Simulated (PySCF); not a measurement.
Identify the unknown among the candidates.

All candidates are C5H6F2O.

- NMR, other nuclei: isotropic shieldings of nuclei other than C and H, by class: 317 (1 O), 294 (1 F), 313 (1 F) ppm [GIAO PBE0/pcSseg-1]
- UV, first state: lowest singlet excitation: 6.56 eV (189 nm, f = 0.024) [TDDFT wB97X-D/def2-SVPD]
- 13C NMR: chemical shifts (computed TMS as zero) by class: 141.9 (1 C), 136.8 (1 C), 113.5 (1 C), 51.0 (1 C), 49.5 (1 C) ppm [GIAO PBE0/pcSseg-1]
- Couplings: largest of the computed one-bond spin–spin couplings (means over like bonds): 19F–13C -292.2, 19F–13C -290.7, 13C–1H +198.4, 13C–1H +189.0, 13C–1H +183.4, 13C–1H +183.2, 13C–1H +169.6, 13C–1H +163.3 Hz [B3LYP/pcJ-1, spin–dipole term left out for some pairs]
- Rotational structure: rotational constants A, B, C: 3.888, 1.359, 1.190 GHz [PBE0-D3(BJ)/def2-SVP]
- XPS: C1s 290.8, C1s 291.2, C1s 292.5, C1s 292.8, C1s 295.4, O1s 538.9, F1s 692.7, F1s 692.9 eV [ΔSCF SCAN, pcX-2 on the ionised atom, pcseg-1 elsewhere, spin-free X2C]

The electronic properties come from PySCF, for the isolated species, density fitting. Levels stand in brackets. Geometry: PBE0-D3(BJ)/def2-SVP, one conformer, isolated molecule. NMR classes are plain means over equivalent atoms (diastereotopic ones count apart unless rotation or inversion swaps them), as if these changed places fast.

**Question.** Which candidate is it?
A. `FC(F)O[C@]12C[C@H]1C2`
B. `C=C1C[C@@H]1OC(F)F`
C. `FC(F)/C=C\[C@@H]1CO1`
D. `FC(F)[C@H]1C=CCO1`

**Answer.** C. It is `FC(F)/C=C\[C@@H]1CO1`. Numbering: `[F:1][CH:2]([F:3])/[CH:4]=[CH:5]\[C@@H:6]1[CH2:7][O:8]1`. Its formula, C5H6F2O, gives 2 degrees of unsaturation: 1 ring and 1 π bond in the structure found. 5 carbons fall into 5 classes; from least to most shielded: alkene CH carbon [C5] (141.9 ppm), alkene CH carbon [C4] (136.8 ppm), CHF2 carbon [C2] (113.5 ppm), ring sp3 carbon bound to oxygen [C7] (51.0 ppm), ring sp3 carbon bound to oxygen [C6] (49.5 ppm). The other shieldings belong to: 317 ppm, epoxide oxygen [O8]; 294 ppm, fluorine of a CF2 group [F3]; 313 ppm, fluorine of a CF2 group [F1]. The couplings run between: -292.2 Hz, fluorine of a CF2 group [F3] and CHF2 carbon [C2]; -290.7 Hz, fluorine of a CF2 group [F1] and CHF2 carbon [C2]; +198.4 Hz, CHF2 carbon [C2] and its hydrogen; +189.0 Hz, sp3 carbon bound to oxygen [C7] and its hydrogen; +183.4 Hz, sp3 carbon bound to oxygen [C7] and its hydrogen; +183.2 Hz, sp3 carbon bound to oxygen [C6] and its hydrogen; +169.6 Hz, alkene CH carbon [C4] and its hydrogen; +163.3 Hz, alkene CH carbon [C5] and its hydrogen. The core levels belong to: C1s 290.8 eV, alkene CH carbon [C4]; C1s 291.2 eV, alkene CH carbon [C5]; C1s 292.5 eV, sp3 carbon bound to oxygen [C7]; C1s 292.8 eV, sp3 carbon bound to oxygen [C6]; C1s 295.4 eV, CHF2 carbon [C2]; O1s 538.9 eV, epoxide oxygen [O8]; F1s 692.7 eV, fluorine of a CF2 group [F3]; F1s 692.9 eV, fluorine of a CF2 group [F1]. The hole state at 291.2 eV has ⟨S²⟩ = 0.82 against 0.75, so that value is less sure. The optimised geometry has point group C1 and is an asymmetric top.

The others, at the same levels:
- `C=C1C[C@@H]1OC(F)F` fails: its computed 13C shifts are 139.2 (1 C), 122.4 (1 C), 118.3 (1 C), 49.5 (1 C), 12.7 (1 C) ppm, core binding energies are C1s 290.6, C1s 290.9, C1s 291.2, C1s 292.7, C1s 297.2, O1s 539.5, F1s 693.2, F1s 693.6 eV and lowest singlet excitation is 6.23 eV (199 nm, f = 0.001) (against 6.56 eV).
- `FC(F)[C@H]1C=CCO1` fails: its computed 13C shifts are 140.2 (1 C), 130.8 (1 C), 117.7 (1 C), 88.3 (1 C), 79.0 (1 C) ppm, core binding energies are C1s 290.8, C1s 290.8, C1s 292.5, C1s 292.7, C1s 295.4, O1s 538.7, F1s 693.1, F1s 693.2 eV and rotational constant A is 4.083 GHz (against 3.888 GHz).
- `FC(F)O[C@]12C[C@H]1C2` fails: it has 4 carbon classes against 5; its computed 13C shifts are 123.2 (1 C), 47.8 (1 C), 36.6 (2 C), 4.3 (1 C) ppm, core binding energies are C1s 291.1, C1s 291.4 (×2), C1s 292.6, C1s 297.2, O1s 539.7, F1s 693.7 (×2) eV and lowest singlet excitation is 7.57 eV (164 nm, f = 0.036) (against 6.56 eV).

Each candidate is one conformer, not necessarily the lowest. The conformers computed, where there is a choice (atom-mapped SMILES and torsion angles):
- `[F:1][CH:2]([F:3])/[CH:4]=[CH:5]\[C@@H:6]1[CH2:7][O:8]1`: F1–C2–C4–C5 157°, C4–C5–C6–C7 61°
- `[CH2:1]=[C:2]1[CH2:3][C@@H:4]1[O:5][CH:6]([F:7])[F:8]`: C3–C4–O5–C6 -149°, C4–O5–C6–F7 78°
- `[F:1][CH:2]([F:3])[C@H:4]1[CH:5]=[CH:6][CH2:7][O:8]1`: F1–C2–C4–C5 -52°
- `[F:1][CH:2]([F:3])[O:4][C@:5]12[CH2:6][C@H:7]1[CH2:8]2`: F1–C2–O4–C5 170°, C2–O4–C5–C6 -102°

One-bond C–F couplings are unscaled; at this level they come out some 30 % too large in size.

Time and hardware: 14 timed runs behind this (inputs of 14 atoms) needed 15 s to 2.4 min of wall time each (median 82 s), on one thread (processor not recorded). For example: PBE0/pcSseg-1 NMR shielding (4 runs), 15 to 21 s each; B3LYP/pcJ-1 indirect spin-spin coupling, 52 s; PBE0-D3(BJ)/def2-SVP geometry optimisation (2 runs), 73 to 80 s each; TDDFT wB97X-D/def2-SVPD (3 runs), 2 to 2.4 min each. The times give a sense of scale, and aren't a controlled comparison.
